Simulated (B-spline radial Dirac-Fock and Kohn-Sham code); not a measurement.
Core-level shifts of radium with charge state

Method: relaxed Dirac-Fock hole states (ΔSCF) with Breit and QED corrections and a finite nucleus. Computed with a radial B-spline solver. Each ion is free and in its tabulated ground configuration. Correlation and solid-state effects are left out.

Reference: Ra¹⁷⁺, [Xe] 4f14 5d3, with 2s 19600.6 eV, 3s 5185.0 eV, 4s 1563.0 eV, 4d5/2 953.6 eV, 5s 579.0 eV, Kα1 (K-L3) 88466.4 eV, Kβ1 (K-M3) 100126.1 eV, Lα1 (L3-M5) 12342.9 eV. Shifts from it, in eV (a dash: the subshell is empty, belongs to an open shell averaged over j, or its hole state is left out as unreliable):

```
  ion           configuration      2s      3s      4s   4d5/2      5s    Kα1     Kβ1    Lα1
Ra¹⁸⁺           [Xe] 4f14 5d2   +34.0   +32.9   +31.6   +31.2   +27.7  +0.03   +1.14  +1.00
Ra¹⁹⁺           [Xe] 4f14 5d1   +68.7   +66.6   +63.9   +63.0   +55.7  +0.07   +2.38  +2.07
Ra²⁰⁺               [Xe] 4f14  +104.3  +100.9   +96.7   +95.3   +84.2  +0.13   +3.72  +3.22
Ra²¹⁺  [Kr] 4d10 4f14 5s2 5p5       ?       ?       ?       ?       ?      ?       ?      ?
Ra²²⁺  [Kr] 4d10 4f14 5s2 5p4  +183.4  +176.6  +168.7  +166.8  +141.4  +4.01  +11.21  +6.15
Ra²³⁺  [Kr] 4d10 4f14 5s2 5p3  +223.9  +215.3  +205.4  +203.3  +170.4  +6.07  +15.19  +7.76
Ra²⁴⁺  [Kr] 4d10 4f14 5s2 5p2  +265.1  +254.6  +242.6  +240.2  +199.7  +8.22  +19.36  +9.42
```

Task: Give the missing shifts for Ra²¹⁺.

Result: 2s +143.5, 3s +138.5, 4s +132.5, 4d5/2 +130.9, 5s +112.6, Kα1 +2.00, Kβ1 +7.35, Lα1 +4.68 (eV).

Over this range L1 (2s) moves by +265.1 eV and Kα1 by +8.2 eV: a line is a difference of two levels that shift in the same direction.
